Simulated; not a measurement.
Reaction (ligand exchange at the Si–Br bond): `C[Si](C)(F)Br` + H–F → `C[Si](C)(F)F` + HBr

Calculated with an electronic-structure code (gas phase, PBE0-D4/def2-TZVP geometries, no zero-point term in ΔE). CBS: MP2 limit from def2 TZ/QZ plus the TZ coupled-cluster correction, frozen cores. This one scheme is used for every species. DFT in def2-TZVPP. B3LYP here is the variant with VWN-RPA as its local correlation; programs differ in this. For Br outer-core shells are correlated without core-valence functions, which leaves a few kJ/mol of doubt a bond. Scalar relativity is left out up to krypton.

```tsv
level	ΔE (kcal/mol)
B3LYP-D4	-13.5
ωB97M-V	-13.0
r2SCAN	-13.6
PBE0	-11.9
HF/def2-TZVPP	-16.8
MP2/def2-TZVPP	-11.3
HF/CBS(def2)	-17.4
CCSD/CBS(def2)	-12.4
```

**Question.** What does CCSD(T)/CBS give? (An estimate is asked.)

**Answer.** The program gave: -11.7 kcal/mol. The listed levels differ from it by -1.8, -1.3, -1.9, -0.2, -5.1, 0.4, -5.7, -0.7 kcal/mol.

Largest T1 diagnostic among the species: 0.011.

The D4 term adds +2.0 kcal/mol with B3LYP and +1.1 kcal/mol with PBE0; it sums over pairs of atoms, weighted by their polarisabilities, and B3LYP, whose exchange is more repulsive, gets the larger term. In def2-TZVPP, CCSD(T) changes the Hartree–Fock value by +3.5 kcal/mol (the triples alone add +0.7 kcal/mol) and MP2 changes it by +5.5 kcal/mol.

CCSD(T)/CBS has its own doubt, a few kJ/mol and more with outer-core shells, so smaller differences from it don't rank the levels.

Wall times of runs on species here (2 to 11 atoms): B97M-V/def2-TZVPP single point (3 runs), 0.45 to 8 s each on 2 to 4 threads; PBE0-D4/def2-TZVP relaxation (4 runs), 0.76 to 18 s each on 2 to 4 threads, plus one NVIDIA H100 GPU for one of the runs. They ran on AMD EPYC 7R13 or Arm Neoverse V2 (where recorded). Some hosts and some GPUs were shared, and the program was a development build.
